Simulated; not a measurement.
Results of a calculation; reference values are marked as such.
Question: Isoelectronic series with 24 electrons, each ion in its NIST ground configuration. Level of theory: Dirac Kohn-Sham, PBE, spin-unpolarised, spherical densities, point nucleus; open shells are shared between the two j in proportion to 2j + 1 (a radial shooting solver on a logarithmic mesh with Libxc functionals). Total energies (hartree) and orbital eigenvalues (Ry):

ion,configuration,E (hartree),3d5/2,3d3/2
Cr,[Ar] 3d5 4s1,-1050.54318,-0.21190,-0.21758
Ge8+,[Ar] 3d6,-2075.37657,-14.38550,-14.44336
Zr16+,[Ar] 3d6,-3478.10810,-44.30199,-44.53094
Ba32+,[Ar] 3d6,-7470.9010,-147.3118,-148.6961
Gd40+,[Ar] 3d6,-10103.0656,-220.2403,-222.9279
Hf48+,[Ar] 3d6,-13199.3607,-307.4626,-312.2152
Hg56+,[Ar] 3d6,-16803.1614,-409.0203,-416.8609
Ra64+,[Ar] 3d6,-20974.1574,-524.9682,-537.2287
Cm72+,[Ar] 3d6,-25797.5149,-655.3681,-673.7398
Rf80+,[Ar] 3d6,-31401.5613,-800.2790,-826.8671

Estimate the row of Cd24+ ([Ar] 3d6).

Answer: E (hartree) -5270.63743; 3d5/2 -88.65798; 3d3/2 -89.28210.

Time and hardware: 11 timed runs behind this needed 0.09 to 0.12 s of wall time each (median 0.09 s), on one thread (processor not recorded).
